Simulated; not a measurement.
Problem. The mean radii <r> (bohr) of the occupied orbitals of an atom or ion are listed with their occupations. Method: Dirac Kohn-Sham, PBE, spin-unpolarised, spherical densities, finite nucleus; Fermi nuclear charge, rms radius of each element as measured or else 0.836 A^(1/3) + 0.57 fm; computed with a radial shooting solver on a logarithmic mesh with Libxc functionals.

orbital     occ.      <r>
1s1/2          2  0.01457
2s1/2          2  0.06046
2p1/2          2  0.04921
2p3/2          4  0.05890
3s1/2          2   0.1572
3p1/2          2   0.1480
3p3/2          4   0.1655
3d3/2          4   0.1431
3d5/2          6   0.1484
4s1/2          2   0.3438
4p1/2          2   0.3429
4p3/2          4   0.3785
4d3/2          4   0.3778
4d5/2          6   0.3888
4f5/2          6   0.3850
4f7/2          8   0.3906
5s1/2          2   0.7325
5p1/2          2   0.7679
5p3/2          4   0.8488
5d3/2          4   0.9768
5d5/2          6    1.007
6s1/2          2    1.649
6p1/2    1.66667    1.849
6p3/2    3.33333    2.056

Name the element and its charge. Open shells, if any, are shared by 2j + 1.

Solution. Z = 88, radium, charge +3: Ra3+ in [Hg] 6p5. The 1s radius gives Z: for a bare nucleus <r> = (2 gamma + 1)/(2Z) with gamma = sqrt(1 - (Z/c)^2), 0.01439 bohr for Z = 88, and screening makes it slightly larger (0.01457 here). The occupations add up to 85, and the charge is Z minus that.

Cost: the run behind this took 0.16 s of wall time on one thread of Arm Neoverse V2. The host was shared with other jobs.
